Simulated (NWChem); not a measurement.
# Ga2H6; SMILES of its parts [GaH3].[GaH3]

```xyz
8

Ga     1.2968     0.0000     0.0000
Ga    -1.2968     0.0000     0.0000
H      0.0000     1.1817     0.0040
H      1.9535     0.0000     1.4103
H      1.9439     0.0000    -1.4147
H      0.0000    -1.1817     0.0040
H     -1.9535     0.0000     1.4103
H     -1.9439     0.0000    -1.4147
```
Atoms are numbered in this order, from 1.

Results from NWChem. Coordinates come from a PBE0/def2-SVP optimisation. Total energies of different functionals are on different scales.

| level | energy (Ha) | highest occupied level (eV) | orbital gap (eV) |
|---|---|---|---|
| B3LYP/def2-SVP | -3852.8910 | -8.46 | 7.09 |
| PBE/def2-SVP | -3852.1784 | -7.41 | ? |
| LRC-wPBEh/def2-SVP | -3852.2859 | -10.52 | 10.94 |
| LDA (Slater exchange, PW92)/def2-SVP | -3846.6562 | -7.45 | 5.22 |
| OLYP/def2-SVP | -3853.8608 | -7.27 | 5.61 |
| RPBE/def2-SVP | -3852.6213 | -7.41 | 5.54 |
| N12/def2-SVP | -3854.7623 | -7.22 | 5.53 |

Problem. Some entries are withheld; supply them.

Solution. 
- PBE/def2-SVP, orbital gap (eV): 5.46
